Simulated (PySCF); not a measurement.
Geometry:
| atom | x (Å) | y (Å) | z (Å) |
| --- | --- | --- | --- |
| C1 | -0.239 | 0.979 | 1.067 |
| C2 | -0.248 | 0.125 | -0.155 |
| C3 | 0.828 | -0.422 | -0.714 |
| C4 | 2.218 | -0.255 | -0.193 |
| F5 | 2.598 | 1.036 | -0.101 |
| F6 | 2.394 | -0.776 | 1.037 |
| F7 | 3.113 | -0.854 | -0.989 |
| C8 | -1.608 | -0.105 | -0.764 |
| C9 | -2.398 | -0.951 | 0.100 |
| N10 | -3.016 | -1.615 | 0.793 |
| H11 | -0.441 | 2.014 | 0.790 |
| H12 | 0.712 | 0.945 | 1.588 |
| H13 | -1.026 | 0.656 | 1.748 |
| H14 | 0.771 | -1.032 | -1.603 |
| H15 | -2.136 | 0.848 | -0.873 |
| H16 | -1.531 | -0.584 | -1.743 |

PySCF 2.14.0 with density-fitted response routines calculation with GIAO PBE0/pcSseg-1 shieldings and GFN2-xTB geometry; non-relativistic Hamiltonian, single conformer, no solvent, rapidly exchanging positions averaged.

δ = σ(ref) − σ, references computed at the same level: TMS for ¹³C (σ = 186.93 ppm) and ¹H (σ = 31.72 ppm); ¹⁹F (σ = 170.95 ppm) against CFCl3; NH3 for ¹⁵N (σ = 267.73 ppm).

| atoms | nucleus | count | δ (ppm) |
| --- | --- | --- | --- |
| C2 | ¹³C | 1 | 154.3 |
| H11/H12/H13 | ¹H | 3 | 2.32 |
| N10 | ¹⁵N | 1 | ? |
| F5/F6/F7 | ¹⁹F | 3 | -72.1 |
| C8 | ¹³C | 1 | 28.3 |
| H14 | ¹H | 1 | ? |
| C3 | ¹³C | 1 | ? |
| C9 | ¹³C | 1 | 120.5 |
| H15/H16 | ¹H | 2 | 2.95 |
| C4 | ¹³C | 1 | 132.1 |
| C1 | ¹³C | 1 | 20.7 |

Question: Fill in the missing shifts.

Answer: 
- C3: 129.1 ppm, alkene CH; the olefinic region
- H14: 5.90 ppm, hydrogen on an alkene CH; attached to an sp2 carbon and in the plane of the double bond
- N10: 303.7 ppm, nitrile nitrogen

Shifts are as computed. Against solution values, carbons near 30 ppm lie about +3 ppm off and those near 130 ppm about +5 ppm (rms about the fit 2.1 ppm; single classes can miss by 10 ppm). Of 1328 compounds with measured shifts, 309 miss one by over three times the rms of a fit or turn the order of signals round; such compounds aren't used in these exercises. Signals without a measured value on file couldn't be tested in this way; 1H shifts scatter by 0.2 ppm about their fit, and single ones miss by 0.5 ppm. Unscaled 19F shifts against computed CFCl3 carry errors that often reach 10 to 50 ppm. Experimental scales use liquid or dissolved standards, which lie at an offset from isolated NH3 (liquid NH3: subtract about 20 ppm). Unscaled 15N shifts of sp2 nitrogen often come out too high even then, by a few to some tens of ppm.

The PBE0/pcSseg-1 NMR shielding run behind this (16 atoms in its input) took 27 s (wall time) on one thread of Arm Neoverse V2, with a peak memory of 0.87 GiB. The host was shared with other jobs.
